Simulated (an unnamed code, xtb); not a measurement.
One start, two levels: C2H10OSi2 (intended: SMILES OCC([SiH3])[SiH3]), every atom displaced at random, sigma 0.10 A.

```xyz
15

O      1.3551     1.6716    -0.3406
C      0.6289     1.1346     0.6060
C      0.3303    -0.3133    -0.1034
Si    -0.5597    -0.0251    -1.5904
Si    -0.5013    -1.3914     1.1861
H      1.5556     2.6416     0.1380
H     -0.3733     1.5909     0.8353
H      1.1871     1.0159     1.5935
H      1.3752    -0.7424    -0.3319
H     -2.0770     0.4596    -1.1943
H     -1.0284    -1.5349    -2.1441
H      0.0414     0.7585    -2.8031
H      0.3842    -1.6185     2.2020
H     -1.6361    -0.9033     1.5754
H     -0.6819    -2.7438     0.3714
```
Charge 0, spin multiplicity 1.

With GFN2-xTB as run in xtb the first stationary point (minimum) lies 238.2 kJ/mol below the start; the intended bonds are there; point group C1.

### Question
What does PBE0/def2-TZVP, restricted in the unnamed code give from the same start?

### Answer
The same connectivity: the first stationary point (minimum) lies 247.7 kJ/mol below the start; the intended bonds are there; point group C1.
Bond lengths (Å): O1–C2 1.417, O1–H6 0.960, C2–C3 1.518, C2–H7 1.100, C2–H8 1.099, C3–Si4 1.889, C3–Si5 1.879, C3–H9 1.098, Si4–H10 1.488, Si4–H11 1.491, Si4–H12 1.483, Si5–H13 1.490, Si5–H14 1.489, Si5–H15 1.485; angles (°): C2–O1–H6 109.0, O1–C2–C3 108.2, O1–C2–H7 110.3, O1–C2–H8 110.5, C3–C2–H7 109.8, C3–C2–H8 110.5, H7–C2–H8 107.5, C2–C3–Si4 110.8, C2–C3–Si5 112.3, C2–C3–H9 109.1, Si4–C3–Si5 110.7, Si4–C3–H9 107.1, Si5–C3–H9 106.7, C3–Si4–H10 109.1 (the first ones only).  Bonds are judged by distance (1.2 times the sum of covalent radii, 1.32 for bridging hydrogen, 1.5 where pieces are held stiffly; atoms across a flat four-ring of two O, N, S or halogen bridges, and doubly bridged s-block atoms, are not joined).
